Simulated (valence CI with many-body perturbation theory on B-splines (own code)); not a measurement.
# Lr³¹⁺: calculated level list

Computed by relativistic CI+MBPT: four valence electrons over a frozen Dirac-Fock core [Xe] 4f14, radial functions for each j: 9 s, 9 p, 10 d, 8 f, 5 g, 3 h, 1 i, with the one-electron correlation potential Σ1, the two-electron term Σ2, the three-electron term Σ3, Breit, model QED; selected CI, second order for the rest (own B-spline code, finite nucleus).

The last digits are not significant, and no measured levels were compared; by estimate large intervals hold to a few tenths of a per cent, small ones and those within an open d or f shell to about a per cent. The list stops below the first excitations out of the core. Only levels of the ground parity were solved; by the run's estimate the other parity begins above the list, which can be wrong where configurations are misplaced.

Levels 1 to 34 of 34, with energies above the lowest level, (5d3/2^4) J=0. "Leading %" is the weight of the configuration and term that name the level; weights of strongly mixed levels are sums over their largest components and can fall short. In the jj column 3d3/2^4 stands for four electrons in 3d with j = 3/2.

```
No.  Configuration  Term  J  E (cm⁻¹)  Leading %  Second component      g               Leading jj
  1            5d4    3P  0         0         60       25 % 5d4 5D                  5d3/2^4 (99 %)
  2            5d4    5D  1    165890         56       44 % 5d4 3P  1.498     5d3/2^3 5d5/2 (99 %)
  3            5d4    3F  4    195020         28       25 % 5d4 1G  1.063     5d3/2^3 5d5/2 (99 %)
  4            5d4    5D  2    199940         30       19 % 5d4 3D  1.195     5d3/2^3 5d5/2 (96 %)
  5            5d4    3F  3    206910         31       20 % 5d4 3G  1.111     5d3/2^3 5d5/2 (97 %)
  6            5d4    5D  2    352070         56       13 % 5d4 3P  1.315   5d3/2^2 5d5/2^2 (97 %)
  7            5d4    5D  0    352170         67       23 % 5d4 1S          5d3/2^2 5d5/2^2 (98 %)
  8            5d4    3H  4    360420         40       34 % 5d4 5D  1.145   5d3/2^2 5d5/2^2 (99 %)
  9            5d4    5D  3    362630         49       29 % 5d4 3G  1.191   5d3/2^2 5d5/2^2 (96 %)
 10            5d4    3H  5    373420         66       34 % 5d4 3G  1.087  5d3/2^2 5d5/2^2 (100 %)
 11            5d4    3D  1    382030         44       39 % 5d4 3P  1.057   5d3/2^2 5d5/2^2 (98 %)
 12            5d4    1I  6    382070         55       45 % 5d4 3H  1.073  5d3/2^2 5d5/2^2 (100 %)
 13            5d4    3F  3    389210         45       21 % 5d4 3D  1.060   5d3/2^2 5d5/2^2 (98 %)
 14            5d4    3G  4    392680         52       40 % 5d4 1G  1.036   5d3/2^2 5d5/2^2 (99 %)
 15            5d4    3F  2    394720         34       29 % 5d4 3P  1.075   5d3/2^2 5d5/2^2 (98 %)
 16            5d4    3F  2    422380         52       28 % 5d4 3P  0.975   5d3/2^2 5d5/2^2 (98 %)
 17            5d4    3F  4    432560         64       29 % 5d4 1G  1.182   5d3/2^2 5d5/2^2 (98 %)
 18            5d4    1D  2    459470         47       26 % 5d4 3P  1.102   5d3/2^2 5d5/2^2 (96 %)
 19            5d4    1S  0    495370         50       49 % 5d4 3P          5d3/2^2 5d5/2^2 (92 %)
 20            5d4    5D  4    547260         41       23 % 5d4 3H  1.179     5d3/2 5d5/2^3 (98 %)
 21            5d4    3F  3    549110         40       34 % 5d4 5D  1.220     5d3/2 5d5/2^3 (98 %)
 22            5d4    3D  1    559960         46       29 % 5d4 3P  1.034     5d3/2 5d5/2^3 (98 %)
 23            5d4    3G  5    565080         66       34 % 5d4 3H  1.141    5d3/2 5d5/2^3 (100 %)
 24            5d4    3H  6    567820         55       45 % 5d4 1I  1.088     5d3/2 5d5/2^3 (99 %)
 25            5d4    3F  2    580750         45       37 % 5d4 3P  1.062     5d3/2 5d5/2^3 (98 %)
 26            5d4    3D  3    585730         36       30 % 5d4 1F  1.090     5d3/2 5d5/2^3 (99 %)
 27            5d4    1S  0    601030         71       24 % 5d4 3P            5d3/2 5d5/2^3 (90 %)
 28            5d4    3P  1    615110         87       10 % 5d4 3D  1.401     5d3/2 5d5/2^3 (99 %)
 29            5d4    3F  3    616600         63       33 % 5d4 1F  1.061     5d3/2 5d5/2^3 (99 %)
 30            5d4    1G  4    619600         63       24 % 5d4 3F  1.054     5d3/2 5d5/2^3 (98 %)
 31            5d4    1D  2    625530         56       27 % 5d4 3P  1.123     5d3/2 5d5/2^3 (94 %)
 32            5d4    3F  4    756700         46       21 % 5d4 1G  1.172           5d5/2^4 (98 %)
 33            5d4    1D  2    776130         31       25 % 5d4 3D  1.132           5d5/2^4 (97 %)
 34            5d4    3P  0    829110         56       41 % 5d4 1S                  5d5/2^4 (95 %)
```

The ionisation energy to 5d3 4F_3/2 of the next ion comes out as 985.74 eV (NIST: 985 ± 4 eV (theoretical)). All 34 levels together are meant to be complete up to 860470 cm⁻¹.

Cost: the run behind this took 4.5 min of wall time on one thread of Intel Xeon Platinum 8259CL (Skylake/Cascade Lake). The host was shared, so the time is rough.
